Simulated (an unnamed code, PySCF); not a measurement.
System: AlN, net charge 0, triplet state. 
Geometry from a B3LYP-D3(BJ)/def2-TZVP (unnamed code) optimisation:
SMILES: [N]=[Al]
```xyz
2

Al     0.0000     0.0000    -0.6274
N      0.0000     0.0000     1.1651
```
Charge 0, spin multiplicity 3.

Total electronic energies in hartree. Correlated levels leave the core frozen; radicals and triplets are spin-unrestricted; no spin-orbit term is included. Non-relativistic. FCI takes restricted orbitals. 

In the largest basis the Hartree-Fock reference is not the lowest determinant (it is unstable), so HF and MP2 rows are strained. The T1 diagnostic of CCSD in the largest basis is 0.061, which is high, so the coupled-cluster rows are less sure than usual.

| level | program | energy (Eh) |
|---|---|---|
| HF-D4/def2-TZVPD | PySCF + dftd4 | ? |
| PBE-D4/def2-TZVPD | unnamed code + dftd4 | -296.87462 |
| BLYP-D4/def2-TZVPD | unnamed code + dftd4 | -297.08005 |
| M06-L/def2-TZVPD | PySCF | ? |
| PBE0/def2-TZVPD | unnamed code | -296.88888 |
| PBE0/def2-TZVPD | PySCF | -296.88890 |
| r2SCANh-D4/def2-TZVPD | unnamed code + dftd4 | ? |
| PW6B95-D4/def2-TZVPD | PySCF + dftd4 | -297.36422 |
| PBE-QIDH/def2-TZVPD | unnamed code | -296.78090 |
| RI-MP2/cc-pV(T+d)Z | unnamed code | -296.48663 |
| CCSD/6-31G | unnamed code | -296.34550 |
| CCSD/aug-cc-pV(T+d)Z | unnamed code | -296.52376 |
| CCSD/cc-pVTZ | unnamed code | -296.51693 |
| FCI/STO-3G | unnamed code | -292.71161 |

Problem. What belongs in the gaps?

Solution. 
- HF-D4/def2-TZVPD, energy (Eh): -296.30239
- M06-L/def2-TZVPD, energy (Eh): -297.04957
- r2SCANh-D4/def2-TZVPD, energy (Eh): -297.00505
